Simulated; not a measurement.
Candidate structures and what became of them. B2F4. Multiplicity 1 throughout.

Method: PBE-D3(BJ)/def2-TZVP, restricted.

```
                                  start                first stationary point                                                                                                                                                          final structure  point group  ΔE (kcal/mol)
-  ------------------------------------  ------------------------------------  -----------------------------------------------------------------------------------------------------------------------------------------------------------------------  -----------  -------------
A                            trans-bent                     very flat minimum  network as at the start; planar, 5 bonds (2 B with 3 neighbours, 4 F with 1 neighbour) FB(F)B(F)F; against G: another conformation, F–B–B–F torsions 0/180° against 90°          D2h            0.1
B     two intended bridges, planar ring    saddle of order 3 (D2h; mode on B)                           planar, 5 bonds (2 B with 3 neighbours, 4 F with 1 neighbour) FB(F)B(F)F; against G: another conformation, F–B–B–F torsions 0/180° against 90°          D2h            0.1
C             two monomers face to face                     very flat minimum                                                                                      three-dimensional, 5 bonds (2 B with 3 neighbours, 4 F with 1 neighbour) FB(F)B(F)F          D2d            0.0
D  three ligands on one centre, atom B1                               minimum                                                 network as at the start; three-dimensional, 5 bonds (1 B with 2 neighbours, 1 B with 4 neighbours, 4 F with 1 neighbour)          C3v           45.8
E            direct bond, ends eclipsed                     very flat minimum  network as at the start; planar, 5 bonds (2 B with 3 neighbours, 4 F with 1 neighbour) FB(F)B(F)F; against G: another conformation, F–B–B–F torsions 0/180° against 90°          D2h            0.1
F           direct bond, ends staggered                     very flat minimum                                                             network as at the start; three-dimensional, 5 bonds (2 B with 3 neighbours, 4 F with 1 neighbour) FB(F)B(F)F          D2d            0.0
G          two intended bridges, folded  saddle of order 2 (C2v; mode on B/F)                                                                                      three-dimensional, 5 bonds (2 B with 3 neighbours, 4 F with 1 neighbour) FB(F)B(F)F          D2d            0.0
```

A symmetric start tends to keep its symmetry and may stop on a saddle point; such points were followed down their imaginary modes. ΔE is the electronic energy of the final structure above the lowest one found. Bonds are judged by distance (1.2 times the sum of covalent radii, 1.32 for bridging hydrogen, 1.5 where pieces are held stiffly; atoms across a flat four-ring of two O, N, S or halogen bridges, and doubly bridged s-block atoms, are not joined). A few starts can't show that the lowest structure is among them.
